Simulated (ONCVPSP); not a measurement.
## Cutoff test, protactinium (Pa), ONCV

ONCVPSP 4.0.1 input, shortened (lines: element, Z, core and valence counts, functional; n l f; lmax; l rc ep ncon nbas qcut; lloc lpopt rc5 dvloc0; l nproj debl; icmod fcfact rcfact), PBE, scalar-relativistic:

```
  Pa 91.00   13    5        4      upf
    1    0    2.00
    2    0    2.00
    2    1    6.00
    3    0    2.00
    3    1    6.00
    3    2   10.00
    4    0    2.00
    4    1    6.00
    4    2   10.00
    4    3   14.00
    5    0    2.00
    5    1    6.00
    5    2   10.00
    5    3    2.00
    6    0    2.00
    6    1    6.00
    6    2    1.00
    7    0    2.00
    3
    0    2.80    0.00    4    7    3.90
    1    1.90    0.00    4    7    4.10
    2    3.50    0.00    3    8    5.00
    3    1.30    0.00    5    9    8.30
    4    1    1.15    3.00
    0    2    0.60
    1    2    1.80
    2    1    0.50
    3    2    0.40
    2    0.75    1.10
```

Question: For each optimised wave give the share of its norm inside rc, the residual kinetic energy above qcut (Ha) and the cutoffs (Ha) for errors of 10, 1, 0.1 and 0.01 mHa per electron.

Answer:

| wave | norm inside rc | residual KE | 10 mHa | 1 mHa | 0.1 mHa | 0.01 mHa |
| --- | --- | --- | --- | --- | --- | --- |
| 6s | 0.987 | 1.6e-05 | 2.2 | 4.5 | 6.5 | 9.4 |
| 7s | 0.148 | 8.4e-05 | 1.9 | 5.2 | 7.5 | 18.9 |
| 6p | 0.565 | 8.7e-03 | 8.2 | 31.9 | 40.4 | 51.0 |
| p projector 2 | 0.181 | 1.5e-02 | 9.0 | 19.8 | 39.3 | 58.8 |
| 6d | 0.629 | 6.7e-10 | 3.2 | 4.6 | 5.8 | 6.7 |
| 5f | 0.428 | 2.0e-02 | 38.9 | 164.1 | 195.1 | 213.6 |
| f projector 2 | 0.040 | 2.1e-03 | 27.2 | 37.4 | 141.9 | 239.4 |

The occupied waves need 164 Ha and 195 Ha for 1 and 0.1 mHa. Note: ghosts flagged at negative energy: s at -64.6 eV; GHOST(+) flagged for p at 69.8 eV, f at 189.4 eV. A true bound ghost makes a file unfit for plane-wave use. 1 of 4 tests not solved or not reliable.

Cost: the ONCVPSP run behind this needed 9.2 s of wall time on one thread (processor not recorded).
